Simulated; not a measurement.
Basis sets compared for Al(NH2tBu)Et3 (C₁₀H₂₆AlN). The state is a singlet with charge 0. Geometry PBE-D4/def2-SVP. The program on 4 threads of Intel Xeon 6975P-C on a shared host; times are rough, and most runs start from earlier orbitals.

```tsv
atom	x (Å)	y (Å)	z (Å)
Al1	0.695	-0.565	0.114
N2	-0.942	0.538	0.836
C3	-1.604	1.702	0.148
C4	-2.545	2.403	1.142
C5	-0.505	2.663	-0.323
C6	-2.400	1.155	-1.043
H7	-1.662	-0.166	1.073
H8	-0.582	0.860	1.750
H9	-3.326	1.709	1.517
H10	-3.059	3.259	0.660
H11	-1.984	2.800	2.015
H12	0.116	3.014	0.526
H13	0.164	2.171	-1.055
H14	-0.957	3.552	-0.806
H15	-1.741	0.627	-1.758
H16	-3.188	0.446	-0.708
H17	-2.901	1.986	-1.577
C18	0.453	-0.869	-1.854
C19	1.522	-1.832	-2.407
H20	0.489	0.087	-2.426
H21	-0.558	-1.295	-2.057
H22	1.407	-2.048	-3.493
H23	2.550	-1.428	-2.272
H24	1.500	-2.813	-1.884
C25	0.358	-2.199	1.235
C26	-0.953	-2.944	0.937
H27	0.417	-1.948	2.322
H28	1.215	-2.894	1.073
H29	-1.108	-3.855	1.557
H30	-1.857	-2.310	1.106
H31	-1.008	-3.267	-0.126
C32	2.246	0.563	0.710
C33	3.568	-0.221	0.816
H34	2.018	1.020	1.704
H35	2.385	1.431	0.026
H36	4.424	0.397	1.170
H37	3.482	-1.079	1.517
H38	3.871	-0.648	-0.164
```

Binding counts from free atoms (Al doublet, N quartet, C triplet, H doublet) in the same basis, without a counterpoise term.

```json
{"level": "PBE-D4/def2-SVP", "functions": "302", "energy (Eh)": "-692.7856", "HOMO (eV)": "-4.87", "LUMO (eV)": "-0.35", "binding per atom (eV)": "4.08", "wall time": "4.5 s"}
{"level": "PBE0-D4/def2-SVP", "functions": "302", "energy (Eh)": "-692.9059", "HOMO (eV)": "-6.14", "LUMO (eV)": "0.51", "binding per atom (eV)": "4.04", "wall time": "8 s"}
```

(1) Estimate the rows for PBE-D4/def2-TZVP (with forces), PBE0-D4/def2-TZVP.

## Answers

(1) 
```json
{"level": "PBE-D4/def2-TZVP (with forces)", "functions": "534", "energy (Eh)": "-693.3601", "HOMO (eV)": "-4.98", "LUMO (eV)": "-0.77", "binding per atom (eV)": "4.05", "wall time": "10 s"}
{"level": "PBE0-D4/def2-TZVP", "functions": "534", "energy (Eh)": "-693.4648", "HOMO (eV)": "-6.20", "LUMO (eV)": "0.05", "binding per atom (eV)": "4.00", "wall time": "18 s"}
```
